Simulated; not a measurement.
Input (CCSD(T,full)/cc-pwCVTZ):

Input:
```yaml
crystal:
  periodic: [false, false, false]
  atoms:
    - {symbol: B, position_ang: [-0.92994411, 0.36245407, -0.52356380]}
    - {symbol: F, position_ang: [-2.19740190, 0.25216418, -0.29244463]}
    - {symbol: B, position_ang: [0.54962741, -0.07742270, 0.09558151]}
    - {symbol: F, position_ang: [1.17597794, -1.16277611, -0.34738303]}
    - {symbol: F, position_ang: [1.23271102, 0.75226117, 0.87759560]}
basis:
  gaussian:
    orbitals: cc-pwCVTZ.json
magnetization: {spin_polarized: true, initial_magnetization: 1}
correlation: {method: ccsd_t, frozen_orbitals: {B: 0, F: 0}}
```

From its output:

```
integrals: 1.63 GiB planned
1318 factors; integrals over basis functions are off by at most 9.6e-4 eV
mean field: 0.82 GiB planned
mean field evaluation 1: about -9464.5277 eV, gradient 2.8e1 eV
mean field evaluation 2: about -9464.5326 eV, gradient 2.8e1 eV
mean field evaluation 4: about -9467.6076 eV, gradient 2.7e0 eV
mean field evaluation 8: about -9467.7321 eV, gradient 3.0e-1 eV
mean field evaluation 16: about -9467.6027 eV, gradient 2.7e0 eV
mean field evaluation 32: about -9465.9961 eV, gradient 3.2e-2 eV
mean field -9467.73481544 eV, -347.9328370063 hartree, gradient 3.1e-6 eV, S^2 0.766172; 1 other end points of the search recorded, 0 dependent functions left out
determinant -9467.73481544 eV, -347.9328370063 hartree, with singles and doubles -9499.95177301 eV, -349.1167883595 hartree
determinant -9465.99615937 eV, -347.8689425741 hartree, with singles and doubles -9498.33902310 eV, -349.0575208937 hartree
reference -9467.73481544 eV, -347.9328370063 hartree; 19, 18 occupied and 196, 197 virtual orbitals, 1318 factors
Unfinished report: …
Error: with its amplitudes the run needs 3.00 GiB of memory by its plan, which may be too low or too high, and 2.50 GiB are given
```

The program stopped with an error.
